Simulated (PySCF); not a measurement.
Species: Fe(PH3)(CO)4, C4H3FeO4P (singlet state).
SMILES: `[O+]#[C-]->[Fe](<-[PH3])(<-[C-]#[O+])(<-[C-]#[O+])<-[C-]#[O+]`

The closed-shell ground state was solved at several levels (PySCF, density fitting, gas phase, non-relativistic). Isolated species at its PBE0-D3(BJ)/def2-SVP geometry, gas phase.

```
                          level  basis functions  HOMO (eV)  LUMO (eV)  gap (eV)  dipole (D)
B3LYP/pcSseg-1 (pcSseg-2 on Fe)              248      -6.51      -1.36      5.15        3.93
  PBE/pcSseg-1 (pcSseg-2 on Fe)              248      -5.64      -2.31      3.33        3.96
 PBE0/pcSseg-1 (pcSseg-2 on Fe)              248      -6.76      -1.07      5.69        3.99
```

Problem. What might PBE0/def2-SVPD (254 basis functions) give for the same quantities?

Solution. HOMO -6.81 eV, LUMO -1.21 eV, gap 5.60 eV, dipole 3.86 D.

Problem. Over all these levels, which gives the widest orbital gap and which the narrowest?

Solution. PBE0/pcSseg-1 (pcSseg-2 on Fe) (global hybrid, 25 % exact exchange) has the widest, 5.69 eV, and PBE/pcSseg-1 (pcSseg-2 on Fe) (GGA) the narrowest, 3.33 eV. The two share the basis. From the narrowest to the widest the HOMO moves by -1.12 eV and the LUMO by +1.24 eV.

Problem. In the pcSseg-1 (pcSseg-2 on Fe) basis, how does the gap go with the fixed share of exact exchange?

Solution. PBE (0 %) 3.33 eV; B3LYP (20 %) 5.15 eV; PBE0 (25 %) 5.69 eV. Each rise in the share widens the gap here.

Problem. How far do the dipole and the HOMO energy spread over the levels?

Solution. The dipole runs from 3.86 to 3.99 D (mean 3.93 D) and the HOMO from -6.81 to -5.64 eV.

Wall-clock times with 13 atoms in the input: B3LYP/pcSseg-1 Fe:pcSseg-2 NMR shielding, 53 s; PBE0/pcSseg-1 Fe:pcSseg-2 NMR shielding, 73 s; PBE/pcSseg-1 Fe:pcSseg-2 NMR shielding, 82 s; TDDFT PBE0/def2-SVPD, 87 s. They ran on one thread of Arm Neoverse V2. Each time covers all that its run computed. The hosts were shared, so the times are rough.
